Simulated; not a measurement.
Several settings on one geometry of NiCl2(CO)2 (NiC₂Cl₂O₂) (that of the charge 0 triplet, B3LYP-D4/def2-SVP). The program on 4 threads of Arm Neoverse V1 on a shared host; times are rough.

```xyz
7

Ni    0.449    0.438    0.029
Cl    1.672    0.336   -1.781
Cl    0.272    1.564    1.895
C    -1.427    0.684   -0.521
O    -2.474    0.996   -0.799
C     0.619   -1.473    0.476
O     0.890   -2.544    0.701
```

Totals from different functionals, basis sets or treatments of relativity can't be compared as stabilities.

At B3LYP-D4/def2-SVP a singlet lies 0.34 eV below the triplet of charge 0, at its own geometry.

The spins typed aren't always the lowest for that charge.

(1) Give the basis size and estimate the energy, ⟨S²⟩, dipole and time of these runs.

```
run                     method  charge    state                                                                        further keys
  1     UKS r2SCANh-D4/pcseg-2       0  triplet                           scf: {omitted_lower_state_checks: [starts]}; forces asked
  2  UKS PBEsol-D4/def2-mTZVPP       1  doublet  point_charges: [{charge: 2.00, position_ang: [4.650, 0.861, 0.622]}]; forces asked
  3      UKS ωB97M-V/def2-TZVP       0  triplet                                                                        forces asked
```

Results:

(1) 
```csv
run,functions,energy (Eh),⟨S²⟩,dipole (D),wall time
1,244,-2655.4291,2.01,4.05,29 s
2,173,-2650.7685,1.12,–,35 s
3,243,-2655.4312,2.01,4.43,2 min
```

At UKS PBEsol-D4/def2-mTZVPP the charge 1 doublet is spin-contaminated (final ⟨S²⟩ up to 1.12, 0.75 for a pure state).
